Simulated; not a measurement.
One change: `BOC[SiH3]` becomes `BOC[SiH2]C`.

PBE0-D4/def2-TZVP geometries, multiplicity 1. Each molecule was computed in one conformer, which needn't be the lowest.

```csv
property,`BOC[SiH3]`
HOMO–LUMO gap (PBE/def2-TZVPP) / eV,5.73
LUMO energy (ωB97M-V/def2-TZVPP) / eV,1.37
HOMO–LUMO gap (ωB97M-V/def2-TZVPP) / eV,12.19
HOMO energy (PBE0/def2-TZVPP) / eV,-8.53
size of the dipole moment (PBE/def2-TZVPP) / D,1.49
HOMO–LUMO gap (B3LYP/def2-TZVPP) / eV,7.60
```

(1) What does the change do to each property? (Best estimate.)

## Answers

(1) The calculation gave: 
```tsv
property	`BOC[SiH2]C`	shift
HOMO–LUMO gap (PBE/def2-TZVPP) / eV	5.62	-0.11
LUMO energy (ωB97M-V/def2-TZVPP) / eV	1.44	0.07
HOMO–LUMO gap (ωB97M-V/def2-TZVPP) / eV	12.01	-0.18
HOMO energy (PBE0/def2-TZVPP) / eV	-8.29	0.24
size of the dipole moment (PBE/def2-TZVPP) / D	1.50	0.01
HOMO–LUMO gap (B3LYP/def2-TZVPP) / eV	7.45	-0.15
```

With PBE0 the HOMO rises by 0.24 eV and the LUMO rises by 0.09 eV, so the gap narrows by about 0.15 eV. PBE moves the HOMO by 0.19 eV and ωB97M-V by 0.25 eV. The zero-point energy changes by 76.4 kJ/mol with +9 modes. Dipoles are sizes alone; their direction can turn.

B3LYP here is the variant with VWN-RPA as its local correlation; programs differ in this.

Positive LUMOs are unbound, so they and the gaps depend on the basis.

Wall-clock times of runs on species here (11 to 14 atoms): PBE0-D4/def2-TZVPP single point (2 runs), 3.6 to 3.8 s each; B97M-V/def2-TZVPP single point (2 runs), 12 to 13 s each; PBE0-D4/def2-TZVP relaxation (2 runs), 33 to 38 s each; PBE0-D4/def2-TZVP vibrational analysis (2 runs), 2.8 to 3.7 min each. They ran on 2 to 4 threads of Arm Neoverse V1 (where recorded). Some hosts were shared, and the program was a development build.
